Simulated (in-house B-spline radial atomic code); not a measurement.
The outermost shell (largest non-relativistic mean radius) with and without relativity; Dirac values are averaged over j. Computed with a B-spline radial code for spherical atoms: non-relativistic Hartree-Fock and Dirac-Hartree-Fock, averages of the configuration (point nuclei without relativity, finite nuclei with it).

```
 ion           configuration  outermost shell  radius non-relativistic (bohr)  radius Dirac (bohr)  radius change (%)  level non-relativistic (eV)  level Dirac (eV)  spin-orbit splitting (eV)
 C3+                [He] 2s1               2s                            1.28               1.2793          -0.052441                      -64.355           -64.385                          -
Pd3+                [Kr] 4d7               4d                          1.2894               1.2991            0.74854                      -49.753           -49.095                    0.59099
Sn3+           [Kr] 4d10 5s1               5s                          2.2551                2.177            -3.4654                      -37.954           -39.426                          -
Sb3+           [Kr] 4d10 5s2               5s                          2.1441               2.0705            -3.4317                      -40.350           -41.895                          -
 I3+       [Kr] 4d10 5s2 5p2                ?                               ?                    ?                  ?                            ?                 ?                          ?
Xe3+       [Kr] 4d10 5s2 5p3               5p                          2.0502               2.0259            -1.1846                      -41.528           -41.842                     1.7119
Pm3+                [Xe] 4f4               5p                          1.6573               1.6241            -2.0064                      -54.166           -55.166                     3.8673
Au3+           [Xe] 4f14 5d8                ?                               ?                    ?                  ?                            ?                 ?                          ?
At3+  [Xe] 4f14 5d10 6s2 6p2                ?                               ?                    ?                  ?                            ?                 ?                          ?
Pu3+                [Rn] 5f5               6p                           1.809               1.7065            -5.6665                      -50.763           -54.447                     11.626
Cf3+                [Rn] 5f9               6p                          1.7065               1.5882            -6.9278                      -53.903           -59.153                     15.262
No3+               [Rn] 5f13               6p                          1.6244               1.4921            -8.1428                      -56.581           -63.528                     19.616
Rf3+           [Rn] 5f14 7s1               7s                          3.2751               2.7935            -14.705                      -26.044           -30.696                          -
```

Question: Fill in the row of I3+.

Answer: outermost shell: 5p; radius non-relativistic (bohr): 2.1599; radius Dirac (bohr): 2.1349; radius change (%): -1.1599; level non-relativistic (eV): -38.745; level Dirac (eV): -39.026; spin-orbit splitting (eV): 1.414.

Question: Fill in the row of Au3+.

Answer: outermost shell: 5d; radius non-relativistic (bohr): 1.4056; radius Dirac (bohr): 1.4241; radius change (%): 1.3114; level non-relativistic (eV): -48.769; level Dirac (eV): -47.313; spin-orbit splitting (eV): 1.8923.

Question: Fill in the row of At3+.

Answer: outermost shell: 6p; radius non-relativistic (bohr): 2.3519; radius Dirac (bohr): 2.2681; radius change (%): -3.563; level non-relativistic (eV): -35.987; level Dirac (eV): -36.972; spin-orbit splitting (eV): 4.2302.

Cost: 26 timed runs behind this took 0.02 to 3.3 s of wall time each (median 0.28 s), on one thread (processor not recorded).
